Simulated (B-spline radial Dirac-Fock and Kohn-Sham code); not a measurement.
# Md⁴⁷⁺: L3-M23M23 lines in intermediate coupling

System: Md⁴⁷⁺, configuration [Kr] 4d10 4f8.

Level of theory: multi-electron Dirac-Fock with separately optimised hole states, Breit and Lamb-shift corrections added in first order; an atomic code on a B-spline grid. The two-hole levels come from diagonalising the Coulomb interaction among the jj configurations; intensities are independent-particle Coulomb rates. Kinetic energies are from the vacuum level. The model has no electron correlation. Open outer shells are spectators and are not coupled to the holes.

| kinetic energy (eV) | J | leading jj holes (weight) | leading LS term (weight) |
| --- | --- | --- | --- |
| 5174.1 | 0 | M2M2 (1.00) | ³P0 (0.66) |
| 6655.3 | 2 | M2M3 (1.00) | ¹D2 (0.67) |
| 6668.9 | 1 | M2M3 (1.00) | ³P1 (1.00) |
| 8106.2 | 0 | M3M3 (1.00) | ¹S0 (0.66) |
| 8134.0 | 2 | M3M3 (1.00) | ³P2 (0.67) |

The intensity is shared as follows: 8134.0 eV 39.0 %, 6655.3 eV 34.0 %, 6668.9 eV 14.8 %, 8106.2 eV 12.1 %, 5174.1 eV 0.0 %.

The strongest line, by its leading LS label ³P2, lies at 8134.0 eV. The mean weight of the leading component is 1.00 in jj and 0.73 in LS coupling, so jj labels describe these levels better.

Values without a named source are computed, but for edge energies of neutral atoms, which are taken from tables.
